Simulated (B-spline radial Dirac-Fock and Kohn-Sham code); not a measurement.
## Ds⁹⁹⁺: scattering cross sections and density moments

System: the Ds⁹⁹⁺ ion, configuration 1s2 2s2 2p6 3s1 (predicted ground configuration).

Input file task.json (cfg lists n, l and occupation; rrms is the nuclear radius in fm):

```json
{"items": [{
  "Z": 110,
  "q": 99,
  "cfg": [[1, 0, 2], [2, 0, 2], [2, 1, 6], [3, 0, 1]],
  "A": 282,
  "rrms": 6.0522,
  "do": ["scatter"],
  "s": [0.0, 0.05, 0.1, 0.15, 0.2, 0.25, 0.3, 0.35, 0.4, 0.45, 0.5, 0.6, 0.7, 0.8, 0.9, 1.0, 1.1, 1.2, 1.4, 1.6, 1.8, 2.0, 2.5, 3.0, 3.5, 4.0, 5.0, 6.0],
  "pz": [0, 0.1, 0.14, 0.21, 0.3, 0.44, 0.64, 0.93, 1.3, 1.9, 2.8, 4.1, 5.9, 8.6, 12.0, 18.0, 26.0, 38.0, 55.0, 79.0, 110.0],
  "hv_scatter": [1000, 2000, 8047.8, 10000, 17479.3, 30000, 50000, 500000]
}]}
```

Launch: `python xray_run.py task.json out`

These are calculated numbers from a B-spline atomic structure program; the model is relativistic Hartree-Fock (Dirac-Fock) wave functions, averaged over the configuration.

```
Sum of ⟨r⟩                          : 0.4493 bohr
Sum of ⟨r²⟩                         : 0.02929 bohr²
Sum of ⟨1/r⟩                        : 679.55 per bohr
Langevin diamagnetic susceptibility : -0.0232 × 10⁻⁶ cm³/mol
Lamb shielding (α²/3)Σ⟨1/r⟩         : 12060 ppm
```

Coherent scattering is the Thomson cross section weighted by f₀², without anomalous dispersion; incoherent scattering is Klein-Nishina weighted by S. The Lamb formula is the non-relativistic shielding expression. Electron correlation is left out. A dash stands where the photon energy is too low for the impulse approximation behind that column.

```
hν (keV)  coherent (b)  incoherent (b)  incoherent per electron (b)
       1         80.48               –                            –
       2         80.45               –                            –
  8.0478         79.84               –                            –
      10         79.48               –                            –
 17.4793         77.49               –                            –
      30         72.33               –                            –
      50         61.72               –                            –
     500         3.970           2.541                        0.231
```
